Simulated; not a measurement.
Starting geometry of a relaxation: ZnHF, start shape: bent 150.

```xyz
3

Zn     0.0864     0.0000    -0.2957
H      1.6119     0.0000     0.1131
F     -1.6983     0.0000     0.1826
```
Charge 0, spin multiplicity 1.

Calculation: Hartree-Fock/def2-TZVP, restricted as run.

After 5 energy evaluations the energy has fallen by 6.62 kcal/mol and the intended bonds are there, in a shape that is linear. The end point (C∞v): minimum.

Final distances Zn1–H2 1.544 Å, Zn1–F3 1.757 Å; angles at Zn1 180°.

Bonds are judged by distance (1.2 times the sum of covalent radii, 1.32 for bridging hydrogen, 1.5 where pieces are held stiffly; atoms across a flat four-ring of two O, N, S or halogen bridges, and doubly bridged s-block atoms, are not joined).
